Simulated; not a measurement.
Results of a calculation; reference values are marked as such.
Task: The mean radii <r> (bohr) of the occupied orbitals of an atom or ion are listed with their occupations. Level of theory: Dirac Kohn-Sham, PBEsol, spin-unpolarised, spherical densities, finite nucleus; Fermi nuclear charge, rms radius of each element as measured or else 0.836 A^(1/3) + 0.57 fm (a radial shooting solver on a logarithmic mesh with Libxc functionals).

| orbital | occ. | <r> |
|---|---|---|
| 1s1/2 | 2 | 0.01181 |
| 2s1/2 | 2 | 0.04823 |
| 2p1/2 | 2 | 0.03840 |
| 2p3/2 | 4 | 0.04961 |
| 3s1/2 | 2 | 0.1199 |
| 3p1/2 | 2 | 0.1110 |
| 3p3/2 | 1 | 0.1280 |

Name the element and its charge. Open shells, if any, fill j = l - 1/2 first.

Result: Z = 101, mendelevium, charge +86: Md86+ in [Ne] 3s2 3p3. The 1s radius gives Z: for a bare nucleus <r> = (2 gamma + 1)/(2Z) with gamma = sqrt(1 - (Z/c)^2), 0.01164 bohr for Z = 101, and screening makes it slightly larger (0.01181 here). The occupations add up to 15, and the charge is Z minus that.

The run behind this needed 2.4 s of wall time on one thread (processor not recorded).
